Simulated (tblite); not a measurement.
Record of a relaxation.

Compound: C₃H₉FSSi.
Atom-mapped SMILES: `[CH3:1][Si:2]([CH3:3])([SH:4])[CH2:5][F:6]` (hydrogens: H7, H8, H9 on C1; H10, H11, H12 on C3; H13 on S4; H14, H15 on C5)

Computed with GFN2-xTB (tblite), gas phase: L-BFGS steps from a force-field or distance-geometry start until the largest atomic force falls under 0.01 eV/Å. 10 of its 42 geometries are shown.

Step 0: E = -563.7484 eV, largest atomic force 1.374 eV/Å
```
atom  x, y, z in Å  |  force x, y, z in eV/Å
C1     -0.130    1.221    1.245   -0.307   0.703   0.745
Si2     0.099    0.112   -0.232   -0.459   0.841  -0.451
C3     -1.339   -1.042   -0.424   -1.251  -0.546  -0.153
S4      0.177    1.375   -1.989   -0.221   0.241  -0.179
C5      1.694   -0.834   -0.096    0.925   0.159  -0.714
F6      1.648   -1.628    1.001    0.125  -0.496   0.612
H7     -0.195    0.645    2.167    0.035   0.088  -0.053
H8     -1.058    1.805    1.160    0.348  -0.165   0.070
H9      0.696    1.927    1.347   -0.137  -0.045   0.055
H10    -1.236   -1.669   -1.311   -0.073   0.016   0.089
H11    -1.449   -1.700    0.438    0.017   0.054  -0.125
H12    -2.286   -0.481   -0.528    0.439  -0.312   0.039
H13    -1.044    1.916   -1.830    0.423  -0.220  -0.010
H14     2.563   -0.169   -0.002    0.003  -0.165   0.074
H15     1.854   -1.471   -0.967    0.134  -0.153   0.002
```

Step 5: E = -563.8622 eV, largest atomic force 0.234 eV/Å
```
atom  x, y, z in Å  |  force x, y, z in eV/Å
C1     -0.138    1.251    1.277   -0.008  -0.016  -0.083
Si2     0.067    0.147   -0.249    0.194  -0.130   0.014
C3     -1.379   -1.065   -0.433    0.031   0.073  -0.016
S4      0.183    1.399   -2.027    0.063  -0.087   0.069
C5      1.718   -0.832   -0.119    0.001   0.026  -0.030
F6      1.669   -1.639    1.005    0.005   0.056  -0.095
H7     -0.192    0.652    2.182    0.007   0.087  -0.016
H8     -1.057    1.823    1.183    0.020   0.080   0.158
H9      0.693    1.946    1.367   -0.062   0.033   0.086
H10    -1.257   -1.686   -1.317   -0.094  -0.025   0.042
H11    -1.457   -1.711    0.437   -0.027   0.009  -0.083
H12    -2.304   -0.503   -0.531   -0.093  -0.148  -0.014
H13    -1.022    1.905   -1.831   -0.014   0.051  -0.059
H14     2.590   -0.182    0.008   -0.067  -0.091  -0.062
H15     1.882   -1.498   -0.972    0.042   0.082   0.090
```

Step 9: E = -563.8742 eV, largest atomic force 0.108 eV/Å
```
atom  x, y, z in Å  |  force x, y, z in eV/Å
C1     -0.140    1.258    1.276    0.003   0.019   0.027
Si2     0.074    0.143   -0.250   -0.095   0.021   0.047
C3     -1.384   -1.063   -0.438   -0.017  -0.024  -0.004
S4      0.193    1.393   -2.027    0.018  -0.040   0.041
C5      1.722   -0.831   -0.125    0.004  -0.019   0.024
F6      1.675   -1.636    0.996   -0.011  -0.029   0.038
H7     -0.191    0.666    2.185    0.007  -0.021   0.002
H8     -1.056    1.840    1.211   -0.008   0.004   0.005
H9      0.685    1.956    1.385    0.018   0.014  -0.014
H10    -1.275   -1.695   -1.315    0.010  -0.001  -0.027
H11    -1.463   -1.714    0.427    0.017  -0.009   0.019
H12    -2.325   -0.529   -0.534   -0.017   0.003  -0.002
H13    -1.013    1.908   -1.842    0.047   0.012  -0.051
H14     2.596   -0.191    0.001    0.030   0.068  -0.034
H15     1.897   -1.497   -0.970   -0.005   0.001  -0.072
```

Step 14: E = -563.8784 eV, largest atomic force 0.080 eV/Å
```
atom  x, y, z in Å  |  force x, y, z in eV/Å
C1     -0.141    1.266    1.285   -0.009  -0.022   0.004
Si2     0.060    0.139   -0.235    0.031   0.012  -0.035
C3     -1.393   -1.070   -0.440   -0.001   0.001   0.021
S4      0.207    1.378   -2.017    0.016   0.002  -0.014
C5      1.721   -0.830   -0.125   -0.034   0.039  -0.029
F6      1.679   -1.639    0.995    0.054   0.014  -0.044
H7     -0.187    0.665    2.189    0.010   0.040   0.027
H8     -1.058    1.849    1.226    0.025  -0.020   0.013
H9      0.687    1.964    1.387   -0.025  -0.037  -0.009
H10    -1.278   -1.698   -1.322    0.010   0.024   0.037
H11    -1.461   -1.720    0.428   -0.032  -0.027  -0.029
H12    -2.338   -0.540   -0.536    0.029  -0.027   0.016
H13    -0.994    1.915   -1.866    0.050  -0.008  -0.026
H14     2.595   -0.181   -0.012   -0.074  -0.021   0.023
H15     1.897   -1.489   -0.980   -0.051   0.031   0.043
```

Step 18: E = -563.8842 eV, largest atomic force 0.112 eV/Å
```
atom  x, y, z in Å  |  force x, y, z in eV/Å
C1     -0.145    1.267    1.302    0.001  -0.026  -0.031
Si2     0.041    0.137   -0.216   -0.053   0.051  -0.032
C3     -1.403   -1.081   -0.433    0.035   0.024   0.008
S4      0.243    1.352   -2.009    0.022   0.017  -0.038
C5      1.702   -0.817   -0.130    0.034  -0.053   0.047
F6      1.705   -1.640    0.978   -0.019  -0.039   0.063
H7     -0.176    0.674    2.211    0.001   0.043   0.011
H8     -1.058    1.854    1.250   -0.004  -0.019   0.024
H9      0.687    1.963    1.382   -0.010  -0.022   0.013
H10    -1.274   -1.693   -1.323    0.001  -0.008   0.021
H11    -1.469   -1.744    0.424   -0.029  -0.018  -0.023
H12    -2.352   -0.561   -0.530   -0.008  -0.005   0.026
H13    -0.946    1.925   -1.914    0.016  -0.016   0.009
H14     2.568   -0.164   -0.024    0.045   0.102  -0.002
H15     1.873   -1.466   -0.989   -0.033  -0.029  -0.096
```

Step 23: E = -563.8861 eV, largest atomic force 0.016 eV/Å
```
atom  x, y, z in Å  |  force x, y, z in eV/Å
C1     -0.146    1.267    1.305   -0.002   0.003   0.000
Si2     0.036    0.138   -0.215    0.004   0.001  -0.002
C3     -1.405   -1.083   -0.431   -0.003   0.000  -0.001
S4      0.257    1.347   -2.012    0.005  -0.004   0.002
C5      1.700   -0.817   -0.129   -0.003   0.007  -0.004
F6      1.711   -1.643    0.978   -0.001   0.004  -0.007
H7     -0.173    0.681    2.219    0.000  -0.003  -0.007
H8     -1.060    1.854    1.260   -0.006  -0.008   0.002
H9      0.687    1.961    1.382   -0.004   0.002  -0.001
H10    -1.273   -1.693   -1.321   -0.006   0.002   0.000
H11    -1.474   -1.753    0.421    0.005   0.004  -0.001
H12    -2.357   -0.567   -0.525    0.003   0.003   0.009
H13    -0.930    1.926   -1.927    0.011  -0.010   0.006
H14     2.561   -0.151   -0.028   -0.003  -0.008  -0.004
H15     1.862   -1.459   -0.998    0.001   0.006   0.008
```

Step 27: E = -563.8862 eV, largest atomic force 0.022 eV/Å
```
atom  x, y, z in Å  |  force x, y, z in eV/Å
C1     -0.147    1.267    1.305   -0.002  -0.010  -0.004
Si2     0.036    0.138   -0.215   -0.016   0.008  -0.001
C3     -1.406   -1.083   -0.431    0.009   0.006   0.006
S4      0.263    1.345   -2.012    0.009  -0.005   0.000
C5      1.699   -0.815   -0.130    0.001  -0.006   0.002
F6      1.712   -1.642    0.976    0.001  -0.002   0.009
H7     -0.173    0.681    2.218    0.005  -0.007   0.002
H8     -1.063    1.851    1.263    0.000   0.001  -0.004
H9      0.685    1.962    1.381   -0.013   0.007  -0.001
H10    -1.275   -1.692   -1.322   -0.011   0.007  -0.001
H11    -1.473   -1.753    0.421    0.006  -0.002   0.005
H12    -2.358   -0.567   -0.521    0.000   0.003  -0.001
H13    -0.924    1.923   -1.927   -0.003   0.001   0.000
H14     2.560   -0.150   -0.030    0.013   0.010   0.006
H15     1.860   -1.456   -0.998    0.002  -0.012  -0.018
```

Step 32: E = -563.8864 eV, largest atomic force 0.016 eV/Å
```
atom  x, y, z in Å  |  force x, y, z in eV/Å
C1     -0.150    1.266    1.304   -0.001   0.004   0.002
Si2     0.037    0.139   -0.216    0.014  -0.007   0.000
C3     -1.406   -1.081   -0.429   -0.007  -0.001  -0.001
S4      0.269    1.343   -2.013   -0.011   0.006   0.000
C5      1.700   -0.815   -0.131    0.004  -0.001   0.000
F6      1.711   -1.641    0.976    0.006  -0.003  -0.005
H7     -0.171    0.677    2.216    0.000   0.003  -0.001
H8     -1.067    1.847    1.263   -0.006  -0.011   0.000
H9      0.678    1.966    1.380   -0.002   0.001   0.000
H10    -1.282   -1.689   -1.322    0.001   0.004   0.000
H11    -1.469   -1.752    0.422    0.000   0.001  -0.003
H12    -2.358   -0.564   -0.515    0.000   0.003   0.010
H13    -0.920    1.918   -1.925    0.005   0.007  -0.013
H14     2.562   -0.150   -0.030   -0.008  -0.009  -0.002
H15     1.861   -1.457   -1.000    0.004   0.003   0.014
```

Step 36: E = -563.8867 eV, largest atomic force 0.042 eV/Å
```
atom  x, y, z in Å  |  force x, y, z in eV/Å
C1     -0.154    1.264    1.304    0.006  -0.005  -0.011
Si2     0.039    0.138   -0.216   -0.038   0.019  -0.001
C3     -1.408   -1.079   -0.426    0.016   0.008  -0.002
S4      0.277    1.340   -2.014    0.014  -0.007  -0.001
C5      1.701   -0.815   -0.132   -0.009  -0.004   0.012
F6      1.716   -1.642    0.974    0.002  -0.015   0.012
H7     -0.167    0.674    2.216   -0.002   0.007   0.003
H8     -1.076    1.838    1.266   -0.009  -0.015  -0.001
H9      0.669    1.971    1.379    0.007   0.004   0.003
H10    -1.290   -1.682   -1.323   -0.001  -0.005  -0.004
H11    -1.464   -1.753    0.422   -0.007  -0.003  -0.004
H12    -2.360   -0.560   -0.504    0.000   0.007   0.013
H13    -0.908    1.919   -1.934   -0.020   0.014  -0.005
H14     2.561   -0.149   -0.032    0.027   0.012  -0.002
H15     1.861   -1.456   -1.002    0.013  -0.017  -0.015
```

Step 41: E = -563.8871 eV, largest atomic force 0.010 eV/Å
```
atom  x, y, z in Å  |  force x, y, z in eV/Å
C1     -0.158    1.261    1.302    0.000   0.001   0.003
Si2     0.043    0.138   -0.219    0.007  -0.003   0.002
C3     -1.409   -1.072   -0.423   -0.001  -0.004  -0.001
S4      0.285    1.339   -2.018   -0.005   0.001   0.002
C5      1.706   -0.818   -0.132    0.002   0.002  -0.002
F6      1.721   -1.645    0.974   -0.007   0.007  -0.001
H7     -0.162    0.670    2.212    0.004   0.004   0.004
H8     -1.091    1.818    1.265    0.000  -0.001   0.001
H9      0.652    1.982    1.377    0.000   0.002  -0.003
H10    -1.306   -1.671   -1.324   -0.003   0.000  -0.003
H11    -1.457   -1.752    0.423   -0.002  -0.008  -0.004
H12    -2.360   -0.550   -0.481    0.005   0.002   0.001
H13    -0.901    1.921   -1.943    0.003  -0.001  -0.001
H14     2.566   -0.152   -0.033    0.000  -0.005   0.001
H15     1.867   -1.460   -1.001   -0.002   0.004   0.003
```

**Question.** Summarise the path.

**Answer.** The energy falls by 0.1386 eV from step 0 to step 41; nine tenths of that is first reached at step 9. It falls at every step. The largest force goes from 1.374 to 0.010 eV/Å. Among the bonds Si2–C5 changes most, from 1.860 to 1.920 Å; the atoms move by 0.088 Å rms after alignment.

What follows is the cost of the whole relaxation. Time: 0.43 s wall. Hardware: one thread of an Arm Neoverse N1 (shared host).
